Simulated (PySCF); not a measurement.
Input of a run (PBE0-D3(BJ)/def2-SVP geometry optimisation, gas phase (PySCF 2.14.0)), started from GFN2-xTB:
```
{"job": {"xc": "PBE0", "basis": "def2-SVP", "d3": "d3bj", "grid": 1, "kind": "geom"}, "charge": 0, "multiplicity": 1}
Cl     2.297649    -0.630517     1.613531
Si     1.667132     0.179657    -0.124825
C     -0.186853     0.186448    -0.116870
C     -1.352547     0.736991    -0.328448
C     -1.416093    -0.646538     0.211365
H      2.143692    -0.658878    -1.223182
H      2.169192     1.547778    -0.214119
H     -1.936223     1.565233    -0.647474
H     -1.690142    -1.467875    -0.441280
H     -1.686924    -0.807645     1.248775
```

Output (energies in Eh, forces in Eh/bohr):
```
step   0  E = -866.24752125  max force = 0.020917
step   1  E = -866.24997530  max force = 0.006388
step   2  E = -866.25017869  max force = 0.002860
step   3  E = -866.25024221  max force = 0.000688
step   4  E = -866.25026287  max force = 0.001459
step   5  E = -866.25030510  max force = 0.002519
step   6  E = -866.25033269  max force = 0.001501
step   7  E = -866.25034545  max force = 0.000632
step   8  E = -866.25034602  max force = 0.000621
step   9  E = -866.25034525  max force = 0.000741
step  10  E = -866.25034490  max force = 0.000577
step  11  E = -866.25034530  max force = 0.000334
optimisation converged
```

Question: Summarise the run.

Answer: The energy falls by 7.4 kJ/mol over 12 energy and gradient evaluations, the largest force component goes from 0.0209 to 3.3e-04 Eh/bohr, and the atoms move by 0.145 Å rms after alignment. The bond that changes most is Cl1–Si2 (silicon-bound chlorine to chlorine-bound silicon), which lengthens by 0.052 Å. Bonds longer at the end by more than 0.005 Å: 6 of 10; shorter: 1. Among the angles that change most is C3–C4–H8, from 150.2° to 147.9°. Among the dihedrals that turn most is H7–Si2–C3–C4, from 18° to 3°. The energy never rose by more than 1e-6 Eh on the way. The first step brought 87 % of the lowering.

Question: What are the final bond lengths?

Answer: Cl1–Si2 2.071 Å, Si2–C3 1.835 Å, C3=C4 1.306 Å, C4–C5 1.482 Å, C3–C5 1.521 Å, Si2–H6 1.488 Å, Si2–H7 1.488 Å, C4–H8 1.088 Å, C5–H9 1.101 Å, C5–H10 1.100 Å. Numbering counts from 1 in the input's order; the species is `Cl[SiH2]C1CC=1`.

The run used 103 basis functions and 70 SCF cycles in all. On one thread of an Arm Neoverse N1, on a shared host, this took 51 s of wall time and 0.47 GiB of memory at its peak.

No frequency check. The numbers are those of one conformer.
